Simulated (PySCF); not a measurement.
## Finite-field polarisability of Zr+ (zirconium, charge +1)

[Kr] 4d2 5s1, high-spin 4F determinant. Computed with PySCF 2.14 in ANO-RCC-VTZP, with the spin-free X2C one-electron Hamiltonian (Gaussian nucleus). Frozen: [Kr]. Energy changes in a uniform field (μhartree):

```tsv
axis	F (au)	HF	MP2	CCSD	CCSD(T)
x	0.0016	-99.929	-94.113	-93.882	-93.853
x	0.0032	-399.786	-376.642	-375.796	-375.694
y	0.0016	-99.929	-94.113	-93.882	-93.853
y	0.0032	-399.786	-376.642	-375.796	-375.694
z	0.0016	-99.890	-94.072	-93.833	-93.803
z	0.0032	-399.164	-375.995	-375.026	-374.904
```

Q: Derive α along x at CCSD(T) from the two fields.

A: With ΔE = −αF²/2 − γF⁴/24, α = −(16 ΔE(F) − ΔE(2F))/(6F²) = 73.30 bohr³.

Q: And the mean polarisability at each level?

A: HF 78.07, MP2 73.51, CCSD 73.33, CCSD(T) 73.30 bohr³.

The basis has no added diffuse functions, which lowers α.
